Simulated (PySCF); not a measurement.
## MgAt and its ions

UHF-MP2; basis Mg cc-pVDZ, At cc-pVDZ-PP with ECP60; scalar-relativistic core potentials; PySCF 2.14. Neutral (UHF): doublet (σ ↑), Re = 2.686 Å, ωe = 299 cm⁻¹, De = 2.01 eV.

MgAt⁺ (RHF): singlet (closed shell), Re = 2.566 Å, ωe = 357 cm⁻¹. The energies at the minima are -461.15113 hartree for MgAt and -460.88667 for MgAt⁺.

**Question.** Work out the adiabatic ionisation energy, without and with harmonic zero-point energies (1 hartree = 27.2114 eV, 1 eV = 8065.5 cm⁻¹), and the change of the bond length.

**Answer.** At MP2: 0.26446 hartree = 7.196 eV between the minima; the zero-point term (357.0 − 299.0)/2 cm⁻¹ = +0.004 eV makes it 7.200 eV. Re changes by -12.0 pm against the neutral. The electron leaves a σ orbital, and the shorter bond of the ion fits an antibonding orbital, or a change in how ionic the bond is.

Correlated steps freeze 5 core orbitals. Correlated levels converge slowly with the basis: in double zeta they bind strong bonds too weakly, by up to about 1 eV, and carry superposition errors of some tenths. Spin–orbit coupling is left out, which matters for elements this heavy, above all for dissociation energies. States were picked by a PBE0 search and need not be the measured ground states.

Neutral and ion stand on different kinds of reference determinant, which adds to the error of the difference.
